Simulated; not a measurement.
## Molecular dynamics of C2H11AlOSi2

input.yaml

```yaml
crystal:
  periodic: [false, false, false]
  atoms:
    - { symbol: C, position_ang: [0.771059, -0.919307, 1.597846] }
    - { symbol: Si, position_ang: [1.032593, -0.076793, -0.076073] }
    - { symbol: C, position_ang: [0.991067, -1.461758, -1.388597] }
    - { symbol: O, position_ang: [2.668343, 0.530452, 0.059078] }
    - { symbol: Al, position_ang: [-0.597055, 1.508232, -0.551965] }
    - { symbol: Si, position_ang: [-2.728566, 1.372813, 0.314624] }
    - { symbol: H, position_ang: [1.526791, -1.70451, 1.772441] }
    - { symbol: H, position_ang: [-0.223571, -1.396394, 1.654058] }
    - { symbol: H, position_ang: [0.840577, -0.201211, 2.433428] }
    - { symbol: H, position_ang: [1.181122, -1.081127, -2.407229] }
    - { symbol: H, position_ang: [0.008238, -1.964701, -1.402499] }
    - { symbol: H, position_ang: [1.75192, -2.232145, -1.177311] }
    - { symbol: H, position_ang: [2.807785, 0.990595, -0.859024] }
    - { symbol: H, position_ang: [-0.259025, 2.665329, -1.482338] }
    - { symbol: H, position_ang: [-3.382757, 2.661702, 0.512709] }
    - { symbol: H, position_ang: [-3.617403, 0.614467, -0.562171] }
    - { symbol: H, position_ang: [-2.790219, 0.693757, 1.603323] }
magnetization:
  spin_polarized: true
basis:
  gaussian: { orbitals: STO-3G }
hamiltonian:
  xc: pbe
  dispersion: d4
md:
  timestep: 0.5
  n_steps: 85
  ensemble: nvt_nose_hoover
  temperature: 300.0
  initial_velocities: maxwell_boltzmann
  seed: 110599
  nose_hoover: { tau: 50.0, chain_length: 3 }
```

Run as:

```bash
$ dft run input.yaml --threads 1 --pin off --max-ram 2048MiB --backend cpu --events-out ev --progress --plain --runs-dir out
```

It starts from a partly relaxed structure (largest force component 0.06 eV/Å).

Output, in part (step lines, the closing report, with atoms numbered from 0):

```
md step     0: t =     0.00 fs  T =   300.0 K  F+E_penalty+E_count = -26319.49423791 eV  E_kin = 0.581670 eV  conserved = -26318.91256791 eV  (26 SCF iters)
[... lines left out ...]
Total energy: -26319.04999556 eV, -967.2072476441 hartree
Atom 0 at     0.698098    -0.950223     1.610833 Å, force     1.398830     0.507394    -0.744957 eV/Å
Atom 1 at     1.022382    -0.106004    -0.099736 Å, force     0.229375    -0.707381     0.656213 eV/Å
Atom 2 at     1.113502    -1.483203    -1.461983 Å, force     0.526760    -0.495127    -0.379004 eV/Å
Atom 3 at     2.631805     0.582101     0.151347 Å, force    -0.358622    -0.080621    -0.319041 eV/Å
Atom 4 at    -0.650179     1.486333    -0.617658 Å, force     0.697683    -1.095738    -0.363669 eV/Å
Atom 5 at    -2.671500     1.406020     0.374469 Å, force    -1.949793    -0.142817     0.857345 eV/Å
Atom 6 at     1.424764    -1.728486     1.921981 Å, force     0.134393     0.318486    -0.398497 eV/Å
Atom 7 at    -0.258219    -1.426660     1.662929 Å, force    -1.413494    -0.412923    -0.051585 eV/Å
Atom 8 at     0.731628    -0.165974     2.369216 Å, force    -0.092093     0.233391     0.488368 eV/Å
Atom 9 at     1.288405    -0.930798    -2.415880 Å, force    -0.123669    -0.578159     0.067174 eV/Å
Atom 10 at     0.201681    -2.106352    -1.577377 Å, force    -0.275567     0.674737     0.061928 eV/Å
Atom 11 at     1.904630    -2.294064    -1.392258 Å, force    -0.230897     1.282115     0.351250 eV/Å
Atom 12 at     2.793056     1.095964    -0.742515 Å, force    -0.053214    -0.162996     0.204362 eV/Å
Atom 13 at    -0.525927     2.469722    -1.748976 Å, force     0.268881     0.257520    -0.154750 eV/Å
Atom 14 at    -3.222511     2.776624     0.345768 Å, force    -0.041727    -0.418442    -0.068175 eV/Å
Atom 15 at    -3.786825     0.497349    -0.167984 Å, force     1.311375     0.895890     0.458509 eV/Å
Atom 16 at    -2.600307     1.137421     1.835976 Å, force    -0.028223    -0.075330    -0.665471 eV/Å
Dipole moment:    -0.016554     0.169013    -0.299456 e Å
```

The steps, from the saved trajectory:

```csv
time (fs),T (K),potential energy less start (eV),conserved less start (meV/atom)
0,300,0.000,0.00
1,271,0.056,0.05
2,211,0.176,0.16
3,169,0.258,0.18
4,161,0.273,0.13
5,163,0.267,0.09
6,155,0.284,0.10
7,140,0.315,0.13
8,131,0.332,0.14
9,135,0.324,0.12
10,141,0.314,0.10
11,139,0.319,0.11
12,133,0.331,0.13
13,135,0.328,0.12
14,139,0.323,0.09
15,128,0.346,0.10
16,107,0.387,0.15
17,105,0.394,0.19
18,137,0.332,0.16
19,189,0.233,0.08
20,219,0.176,0.03
21,203,0.211,0.07
22,161,0.298,0.16
23,136,0.349,0.19
24,147,0.330,0.14
25,170,0.287,0.10
26,182,0.267,0.10
27,183,0.269,0.13
28,187,0.266,0.15
29,200,0.244,0.13
30,217,0.216,0.11
31,227,0.201,0.11
32,231,0.199,0.12
33,230,0.206,0.11
34,218,0.234,0.10
35,193,0.288,0.14
36,172,0.334,0.17
37,171,0.339,0.16
38,186,0.313,0.12
39,199,0.294,0.10
40,194,0.309,0.10
41,170,0.359,0.13
42,141,0.421,0.16
```

The run went to its last step. The conserved energy stayed within 0.19 meV per atom of its start (net change 0.17 meV per atom), so the integration is sound. The mean temperature of the second half is 38 % below the set value. A run of 0.043 ps of so small a system gives no equilibrium averages. Limits of this set-up: minimal basis.

The same pairs are bonded in the first frame and the last. Pairs count as bonded within 1.25 times the sum of covalent radii (0.12 Å more for H–H).

Last frame:

```xyz
17
Properties=species:S:1:pos:R:3
C 0.698 -0.950 1.611
Si 1.022 -0.106 -0.100
C 1.113 -1.483 -1.462
O 2.632 0.582 0.151
Al -0.650 1.486 -0.618
Si -2.671 1.406 0.374
H 1.425 -1.728 1.922
H -0.258 -1.427 1.663
H 0.732 -0.166 2.369
H 1.288 -0.931 -2.416
H 0.202 -2.106 -1.577
H 1.905 -2.294 -1.392
H 2.793 1.096 -0.743
H -0.526 2.470 -1.749
H -3.223 2.777 0.346
H -3.787 0.497 -0.168
H -2.600 1.137 1.836
```

Time of the run: 8.8 min on 1 thread of Arm Neoverse V1 (shared host), peak memory 0.14 GiB.
